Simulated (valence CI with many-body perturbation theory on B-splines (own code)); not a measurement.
**Which ion has this spectrum?**

A relativistic CI+MBPT calculation for an atom or ion with 50 electrons gives these levels (cm⁻¹):

| J | Parity | E | g |
| --- | --- | --- | --- |
| 4 | even | 0.0 | 0.78 |
| 2 | even | 52547 | 0.85 |
| 0 | even | 166660 |  |
| 5 | even | 187214 | 0.94 |
| 4 | even | 217662 | 0.95 |
| 1 | even | 230350 | 0.26 |
| 6 | even | 234545 | 0.96 |
| 7 | even | 242481 | 0.98 |
| 3 | even | 244893 | 0.95 |
| 8 | even | 247714 | 0.99 |
| 2 | even | 248540 | 0.78 |
| 3 | even | 255523 | 1.07 |
| 2 | even | 268122 | 1.29 |
| 5 | even | 288376 | 1.04 |

The energies are calculated, and their last digits are not significant.

Problem. Which is it?
A. Lr53+
B. Db55+
C. Md51+
D. Sg56+

Solution. A. Lr53+, ground level (4f5/2^4) J=4.

The calculation behind this took 2.4 min (wall time) on one thread of Intel Xeon at 2.3 GHz. The host was shared, so the time is rough.
